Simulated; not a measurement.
Coupled-cluster diagnostics for Al(CO)F3 (AlCOF3).

Geometry of the singlet (r2SCAN-D4/def2-SVP):

```xyz
6

Al    0.213    0.114   -0.778
C    -0.351   -0.191    1.292
O    -0.647   -0.347    2.366
F     0.486   -1.481   -1.141
F     1.515    1.097   -0.478
F    -1.215    0.807   -1.260
```

Correlated methods freeze 10 core orbitals.

(1) Estimate the CCSD(T) correlation energy, the shares of MP2 and (T), T1 and the reference's ⟨S²⟩ for: charge 0, singlet, own geometry in def2-TZVPP; and the rough time on 4 threads of Intel Xeon on a shared host.

## Answers

(1) 
```
                          state       basis  correlation (eV)  MP2 share (%)  (T) share (%)     T1  ⟨S²⟩ (pure)  wall time
charge 0, singlet, own geometry  def2-TZVPP           -33.362           96.8            3.3  0.015  0.00 (0.00)       38 s
```
Customary marks for T1 are 0.02 (closed shells), 0.045 (open shells) and about 0.05 (3d metals). T1 stays under 0.02 throughout.
